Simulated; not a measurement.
Isomers of C₂H₅GeN, relaxed with PBE0-D4/def2-TZVP; electronic energies, one conformer each and not always the lowest. Functionals use def2-TZVPP; CBS adds triple-zeta CCSD(T) − MP2 to the MP2 limit of def2-TZVPP and def2-QZVPP.

Outer-core shells of Ge are correlated without core-valence functions. Scalar relativity is left out up to krypton. Spin–orbit coupling is left out.

Question: Order them by energy at frozen-core CCSD(T)/CBS, lowest first. (An estimate is asked.)
A. `C1=[N][GeH2][CH2]1`
B. `[CH]1=N[CH2][GeH2]1`
C. `[CH3][GeH2][C]#N`
D. `[GeH3][N]1C=C1`
E. `[CH3][GeH]1[CH]=[N]1`
F. `[GeH3][CH]1C=N1`
G. `C#[C][GeH2][NH2]`
H. `NC#[C][GeH3]`

Answer: C (0.0 kJ/mol), A (110.0 kJ/mol), G (117.5 kJ/mol), E (157.2 kJ/mol), B (162.9 kJ/mol), H (179.2 kJ/mol), F (246.9 kJ/mol), D (379.4 kJ/mol).

Question: How do MP2/CBS(def2), PBE0-D4, ωB97M-V, PBE-D4 place them (kJ/mol, against `[CH3][GeH2][C]#N`)? (Estimate.)

Answer: the program gave:
```tsv
isomer	MP2/CBS(def2)	PBE0-D4	ωB97M-V	PBE-D4
`C#[C][GeH2][NH2]`	115.7	122.2	123.0	123.0
`[GeH3][N]1C=C1`	384.4	360.2	377.5	347.6
`NC#[C][GeH3]`	179.4	159.4	174.3	157.7
`[CH3][GeH]1[CH]=[N]1`	158.7	143.4	163.4	130.8
`[GeH3][CH]1C=N1`	251.2	223.4	241.6	216.4
`[CH]1=N[CH2][GeH2]1`	171.6	139.2	160.7	133.9
`C1=[N][GeH2][CH2]1`	114.3	87.2	106.8	86.0
```

Wall times of runs on species here (9 atoms): PBE-D4/def2-TZVPP single point (8 runs), 1.4 to 3.9 s each; PBE0-D4/def2-TZVP vibrational analysis (8 runs), 68 s to 4.5 min each. They ran on 2 threads of various AMD EPYC, Arm Neoverse and Intel Xeon processors (where recorded). Some hosts were shared, and the program was a development build.
